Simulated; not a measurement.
A set of 12 reactions (ligand exchange), with CCSD(T)/CBS values in kJ/mol:

| reaction | ΔE |
| --- | --- |
| `N[Si](N)(Cl)Cl` + HCl → `N[Si](Cl)(Cl)Cl` + NH₃ | -20.5 |
| `[SiH3]C1=C(Cl)B1` + `CC(=O)O` → `CC(=O)O[SiH3]` + `ClC1=CB1` | -61.2 |
| `FBC[SiH3]` + `S[SiH]1CO1` → `[SiH3]S[SiH]1CO1` + `CBF` | -54.4 |
| `CC[Si]OC` + H₂S → `CC[Si]S` + CH₃OH | 23.0 |
| `C[Se]B(C)F` + `CCO` → `CCOB(C)F` + `C[SeH]` | -79.5 |
| `BC([SiH3])[SiH2]Cl` + `C=C[SiH](N)Cl` → `C=C[SiH](Cl)N[SiH2]Cl` + `BC[SiH3]` | -44.7 |
| `[OH][Al]([F])[CH2][SiH3]` + H₂S → `[OH][Al]([F])[SH]` + `C[SiH3]` | -91.3 |
| `[BH2][SnH2][CH3]` + NH₃ → `BN` + `[CH3][SnH3]` | -155.4 |
| `S=C[SiH2][SnH3]` + `FCS` → `FC[S][SnH3]` + `[SiH3]C=S` | -27.0 |
| `[F][Al]([Cl])[Cl]` + NH₃ → `[NH2][Al]([Cl])[Cl]` + H–F | 78.8 |
| `F[Si](F)(S)Cl` + CH₃SH → `CS[Si](F)(F)Cl` + H₂S | -5.2 |
| `[NH2][GeH2][SiH2]Cl` + HCl → `Cl[SiH2][GeH2][Cl]` + NH₃ | -76.0 |

Gas-phase electronic energies from the program, PBE0-D4/def2-TZVP geometries. CCSD(T)/CBS adds triple-zeta CCSD(T) − MP2 to the extrapolated MP2 energy (def2 sets, frozen cores). This one scheme is used for every species. Functionals use def2-TZVPP. B3LYP here is the variant with VWN-RPA as its local correlation; programs differ in this. def2 core potentials past Kr. For Ge, Se, Sn outer-core shells are correlated without core-valence functions, which leaves a few kJ/mol of doubt a bond. Scalar relativity is left out up to krypton. One conformer a species, not always the lowest.

(1) Give the mean, mean absolute and largest difference (level minus CCSD(T)/CBS, kJ/mol) for: PBE-D4, ωB97X-V, ωB97M-V, PBE0, B3LYP, HF/def2-TZVPP, MP2/def2-TZVPP, SCS-MP2/def2-TZVPP, CCSD/def2-TZVPP, HF/def2-QZVPP, MP2/def2-QZVPP, SCS-MP2/def2-QZVPP, HF/CBS(def2), MP2/CBS(def2). (Best estimate.)

The largest T1 diagnostic in the set is 0.015, for `[SiH3]C=S` (customary mark 0.02).

CCSD(T)/CBS is a level of theory with its own doubt, and the functionals carry their triple-zeta basis error, so these figures describe this set and don't rank the functionals.

Results:

(1) The calculation gave: 
| level | mean | mean absolute | largest |
| --- | --- | --- | --- |
| PBE-D4 | 0.9 | 5.9 | 13.5 |
| ωB97X-V | -0.6 | 2.1 | -8.6 |
| ωB97M-V | -1.1 | 2.6 | -12.3 |
| PBE0 | -0.3 | 4.9 | -11.8 |
| B3LYP | -1.4 | 4.6 | -15.0 |
| HF/def2-TZVPP | -5.3 | 9.2 | -22.5 |
| MP2/def2-TZVPP | -0.6 | 1.5 | -6.0 |
| SCS-MP2/def2-TZVPP | -0.8 | 2.6 | -6.1 |
| CCSD/def2-TZVPP | 0.5 | 3.1 | -6.5 |
| HF/def2-QZVPP | -5.2 | 9.9 | -23.5 |
| MP2/def2-QZVPP | -0.9 | 1.6 | 3.6 |
| SCS-MP2/def2-QZVPP | -1.2 | 2.4 | -4.8 |
| HF/CBS(def2) | -5.2 | 10.0 | -23.7 |
| MP2/CBS(def2) | -1.3 | 2.2 | 5.3 |

Wall-clock times of runs on species here (2 to 14 atoms): PBE-D4/def2-TZVPP single point (42 runs), 0.2 to 16 s each on 2 to 4 threads, plus one NVIDIA H100 GPU for 2 of the runs; wB97X-V/def2-TZVPP single point (42 runs), 0.4 to 21 s each on 2 to 4 threads, plus one NVIDIA H100 GPU for 2 of the runs; MP2/def2-QZVPP single point (30 runs), 3.9 to 67 s each on 2 to 4 threads, plus one NVIDIA H100 GPU for 2 of the runs; PBE0-D4/def2-TZVP vibrational analysis (34 runs), 1.2 s to 7.6 min each on 2 to 4 threads. They ran on various AMD EPYC, Arm Neoverse and Intel Xeon processors (where recorded). Some hosts and some GPUs were shared with other jobs. The program was a development build.
